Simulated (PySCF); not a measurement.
Gas-phase reaction: 4 GaH + 4 CH4 ⇌ 2 Ga2H6 + C4H8 (1-butene)

Energies from PySCF, thermal terms from the rigid-rotor harmonic-oscillator model, ideal gas at 1 bar. S°(298 K) at PBE0/def2-TZVP differs from the NASA 1993 table for C4H8 (1-butene) (-15 J/mol/K); whether the harmonic model or the table's entry is off was not settled. † marks an energy on the PBE0/def2-TZVP geometry and frequencies; other levels use their own. 6-31G* has spherical d functions here. All species are closed-shell singlets. B3LYP is the form with VWN-RPA correlation. Ga: all electrons, no relativistic terms. GaH, Ga2H6: computed as isolated molecules; such fragments, hydroxides, amides, oligomers or adducts are transient or little studied in the gas. The harmonic model lacks anharmonicity and excited electronic states, which grow with temperature; levels with a mode under 35 cm⁻¹ are left out. Internal rotation in C4H8 (1-butene) is treated as a harmonic vibration of one conformer, which makes the entropy rough.

ΔH° and ΔS° at 298 K: B3LYP/6-31G* -55 kJ, -653 J/K; B3LYP/def2-TZVP† -100 kJ, -657 J/K; HF/def2-TZVP† -82 kJ, -657 J/K; M06-2X/def2-TZVP† -210 kJ, -657 J/K.

**Question.** With the heat capacities included, give log10 K (1 bar) at 500, 600, 1400, 1600, 2500 K from B3LYP/6-31G*, B3LYP/def2-TZVP†, HF/def2-TZVP†, M06-2X/def2-TZVP†.

**Answer.** 
| T (K) | B3LYP/6-31G* | B3LYP/def2-TZVP† | HF/def2-TZVP† | M06-2X/def2-TZVP† |
|---|---|---|---|---|
| 500 | -28.3 | -23.8 | -25.7 | -12.3 |
| 600 | -29.1 | -25.4 | -27.0 | -15.9 |
| 1400 | -30.0 | -28.7 | -29.4 | -24.6 |
| 1600 | -29.9 | -28.8 | -29.4 | -25.2 |
| 2500 | -29.0 | -28.5 | -28.9 | -26.2 |
